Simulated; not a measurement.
Dispersion coefficients C6 (hartree bohr^6) between ground-configuration atoms and ions, from the Casimir-Polder integral (3/pi) of alpha_A(iw) alpha_B(iw). All-electron calculation, scalar-relativistic Kohn-Sham, LB94 model potential, spin-polarised, spherical densities, finite nucleus; open shells are filled with parallel spins first (spin-orbit coupling, left out, can overturn this in heavy ions); Fermi nuclear charge, rms radius of each element as measured or else 0.836 A^(1/3) + 0.57 fm. Program: a radial shooting solver on a logarithmic mesh with Libxc functionals. Response by self-consistent Sternheimer equations with the Hartree and adiabatic LDA kernel, the relativistic mass of each level held fixed and spin-orbit coupling left out. For heavy and open-shell atoms this level of theory can miss by tens of per cent.

| C6 | Fm+ | Re | Ga | Te+ | Ar+ | Bh2+ | Pa+ |
|---|---|---|---|---|---|---|---|
| Fm+ | 294.5 |  |  |  |  |  |  |
| Re | 394.0 | 532.6 |  |  |  |  |  |
| Ga | 298.7 | 406.0 | 313.6 |  |  |  |  |
| Te+ | 227.8 | 305.4 | 227.4 | 182.3 |  |  |  |
| Ar+ | 91.25 | 120.4 | 87.51 | 74.76 | 32.07 |  |  |
| Bh2+ | 208.5 | 275.7 | 202.9 | 167.6 | 70.33 | 156.8 |  |
| Pa+ | 508.8 | 689.1 | 531.4 | 386.8 | 149.7 | 346.7 | 902.2 |

Static polarisabilities (bohr^3): Fm+ ([Rn] 5f12 7s1) 35.93, Re ([Xe] 4f14 5d5 6s2) 48.35, Ga ([Ar] 3d10 4s2 4p1) 42.20, Te+ ([Kr] 4d10 5s2 5p3) 21.80, Ar+ ([Ne] 3s2 3p5) 7.074, Bh2+ ([Rn] 5f14 6d4 7s1) 18.42, Pa+ ([Rn] 5f2 7s2) 71.34. The combination rule 2 Ca Cb / ((alpha_b/alpha_a) Ca + (alpha_a/alpha_b) Cb) gives 74.02 for Ar+-Te+, against 74.76 from the integral.

Cost: 7 timed runs behind this needed 0.58 to 8.9 s of wall time each (median 2.3 s), on one thread (processor not recorded).
